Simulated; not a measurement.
Results of a calculation; reference values are marked as such.
Si+, configuration [Ne] 3s2 4p1 (not the ground configuration). Code: a radial shooting solver on a logarithmic mesh with Libxc functionals. Model: scalar-relativistic Kohn-Sham, PBE, spin-polarised, spherical densities, finite nucleus; open shells are filled with parallel spins first; Fermi nuclear charge, rms radius 3.1224 fm.

Local quantities along the radius. ELF = 1/(1 + alpha^2) is the electron localisation function; alpha = (tau - tau_W)/tau_unif compares the Pauli kinetic energy density with that of the uniform gas (summed over spins); r v_xc is r times the local exchange-correlation potential of spin up (hartree bohr); 4 pi r^2 rho is in e/bohr; s = |grad rho|/(2 (3 pi^2)^(1/3) rho^(4/3)) is the reduced gradient. tau is taken from the large components.

r (bohr),ELF,alpha,r v_xc,4 pi r^2 rho,s
0.003583,1.000,0.008586,-0.07645,0.2675,0.4232
0.004703,1.000,0.008849,-0.08874,0.4453,0.4183
0.006173,1.000,0.009273,-0.1047,0.7341,0.4169
0.008103,1.000,0.009914,-0.1250,1.195,0.4189
0.01064,1.000,0.01087,-0.1507,1.912,0.4245
0.01396,1.000,0.01231,-0.1826,2.993,0.4344
0.01832,1.000,0.01453,-0.2214,4.551,0.4494
0.02405,1.000,0.01810,-0.2673,6.663,0.4711
0.03157,0.999,0.02422,-0.3194,9.285,0.5020
0.04144,0.999,0.03557,-0.3756,12.14,0.5458
0.05439,0.997,0.05890,-0.4310,14.60,0.6076
0.0714,0.987,0.1134,-0.4783,15.83,0.6938
0.09371,0.937,0.2595,-0.5082,15.14,0.8053
0.123,0.684,0.6790,-0.5170,12.77,0.9054
0.1615,0.285,1.584,-0.5104,10.29,0.8377
0.2119,0.220,1.884,-0.5158,9.770,0.4932
0.2782,0.486,1.028,-0.6574,11.75,0.2925
0.3651,0.779,0.5324,-0.7938,14.06,0.3595
0.4793,0.865,0.3946,-0.8616,13.60,0.5323
0.6291,0.838,0.4402,-0.8331,9.702,0.7940
0.8257,0.559,0.8886,-0.7119,4.952,1.178
1.084,0.112,2.818,-0.5977,2.157,1.305
1.423,0.200,1.999,-0.5868,1.474,0.7002
1.867,0.898,0.3368,-0.7034,1.290,0.8568
2.451,0.923,0.2897,-0.5889,0.7279,1.623
3.217,0.023,6.585,-0.5556,0.2365,2.624
4.223,0.048,4.439,-0.7030,0.1657,0.06656
5.543,0.475,1.051,-0.7686,0.2430,0.6170
7.275,0.445,1.117,-0.5819,0.1512,2.039
9.55,0.147,2.411,-0.4764,0.03614,4.819
12.53,0.009,10.56,-0.3075,0.003003,15.15

On this mesh the ELF has minima near r = 0.18, 1.2, 3.7 bohr, which separate the shells, and maxima near 0.55 (0.87), 2.1 (0.97), 6.4 (0.52).

Run time: the calculation behind this needed 0.15 s of wall time on one thread of Arm Neoverse V2. The host was shared with other jobs.
